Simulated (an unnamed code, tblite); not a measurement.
Removing an electron: AlMe2(NMe2) (C₄H₁₂AlN). Total charge 0; singlet. Geometry: PBE-D4/def2-SVP. The unnamed code, gas phase; energy differences of separate SCF runs; the oxidised species was run as a doublet alone.

Cartesian coordinates in Å:
```
Al 0.771 0.382 -0.143
C 2.384 -0.571 0.471
H 2.444 -1.600 0.056
H 2.406 -0.676 1.578
H 3.313 -0.040 0.175
C 0.769 2.126 -1.062
H 1.780 2.583 -1.078
H 0.083 2.854 -0.578
H 0.436 2.033 -2.119
N -0.829 -0.408 0.156
C -0.984 -1.680 0.835
C -2.098 0.161 -0.257
H -1.609 -1.591 1.759
H 0.000 -2.091 1.139
H -1.483 -2.445 0.190
H -1.950 1.132 -0.772
H -2.651 -0.511 -0.960
H -2.781 0.342 0.610
```

The xTB rows come from tblite. Correlated methods freeze 10 core orbitals. The rows differ in basis, and correlated rows in double-zeta sets carry the largest basis error. HOMO above LUMO, or a gap near zero within one spin, warns that the state may not be the lowest or that an electron is smeared out.

Question: Estimate orbital energies and vertical ionisation energies at: GFN1-xTB; GFN2-xTB; HF/def2-SVP; PBE-D4/def2-TZVP; PBE0-D4/def2-TZVP; B2PLYP/def2-TZVP; MP2/def2-SVP; CCSD/def2-SVP; CCSD(T)/def2-SVP.

Answer: 
```
            level  −HOMO (eV)  vertical IE (eV)  −LUMO (eV)  HOMO–LUMO gap (eV)                                     remarks
         GFN1-xTB        9.47             12.77        5.74                3.73                                           –
         GFN2-xTB        8.97             12.08        5.39                3.59                                           –
      HF/def2-SVP           –              6.84           –                   –                                           –
 PBE-D4/def2-TZVP        4.88              7.94        0.72                4.16  gap within one spin near zero (+1 doublet)
PBE0-D4/def2-TZVP        6.10              7.97       -0.05                6.15                                           –
 B2PLYP/def2-TZVP           –              8.05           –                   –                                           –
     MP2/def2-SVP           –              8.10           –                   –                                           –
    CCSD/def2-SVP           –              7.88           –                   –                                           –
 CCSD(T)/def2-SVP           –              7.92           –                   –                                           –
```

Relaxing the oxidised species (PBE-D4/def2-SVP) changes its energy by -0.33 eV at PBE-D4/def2-TZVP, so the adiabatic ionisation energy to this nearest minimum is 7.61 eV. At PBE0-D4/def2-TZVP it is 7.65 eV.    Raw xTB energy differences between charge states are shifted by several eV; the methods need an empirical correction for them.

Run times (inputs of 18 atoms), wall time on AMD EPYC 7R13, plus one NVIDIA H100 GPU for 2 of the runs: PBE-D4/def2-TZVP single point in the unnamed code (3 runs), 4.1 to 8.5 s each on 2 threads; PBE0-D4/def2-TZVP single point in the unnamed code (2 runs), 6 to 15 s each on 2 threads; CCSD(T)/def2-SVP single point in the unnamed code (2 runs), 12 to 16 s each on one NVIDIA H100 GPU, with 2 threads. Each time covers all that its run computed. The hosts and some GPUs were shared with other jobs. The unnamed code was a development build.
